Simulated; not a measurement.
Input:

Input:
```yaml
crystal:
  periodic: [false, false, false]
  atoms:
    - {symbol: C, position_ang: [3.04459528, 0.82455667, -0.01376764]}
    - {symbol: C, position_ang: [2.05851943, -0.27293221, 0.40590229]}
    - {symbol: C, position_ang: [0.65771417, 0.16583924, 0.39356162]}
    - {symbol: C, position_ang: [-0.48230289, -0.05366312, -0.21600432]}
    - {symbol: C, position_ang: [-0.62666428, -1.09253588, -1.31092727]}
    - {symbol: C, position_ang: [-1.73416619, 0.72086508, 0.14004568]}
    - {symbol: C, position_ang: [-2.82355322, -0.14154691, 0.78514198]}
    - {symbol: H, position_ang: [4.07076148, 0.45402858, 0.01636325]}
    - {symbol: H, position_ang: [2.97134747, 1.68493035, 0.65262526]}
    - {symbol: H, position_ang: [2.83194820, 1.16715588, -1.02738242]}
    - {symbol: H, position_ang: [2.32146234, -0.63377529, 1.40587093]}
    - {symbol: H, position_ang: [2.17157675, -1.14016572, -0.26342559]}
    - {symbol: H, position_ang: [-1.32389718, -1.88039221, -1.01558796]}
    - {symbol: H, position_ang: [0.32513941, -1.56119490, -1.55616664]}
    - {symbol: H, position_ang: [-1.02578681, -0.63133335, -2.21916761]}
    - {symbol: H, position_ang: [-1.46523480, 1.53383036, 0.81556266]}
    - {symbol: H, position_ang: [-2.13371707, 1.18143721, -0.77097371]}
    - {symbol: H, position_ang: [-3.16117115, -0.93516019, 0.11667423]}
    - {symbol: H, position_ang: [-3.69410261, 0.46500929, 1.04183649]}
    - {symbol: H, position_ang: [-2.45317981, -0.60786724, 1.70005695]}
basis:
  gaussian:
    orbitals: cc-pVQZ
hamiltonian:
  xc: hf
magnetization: {spin_polarized: true, initial_magnetization: 1}
```

Q: Which total energy does the run end on?

A: -272.68742 Eh (HF/cc-pVQZ). The basis has 775 functions.

It need not be the lowest isomer of its formula.

The determinant is spin-contaminated: <S^2> is 0.90 against 0.75 for a pure state.
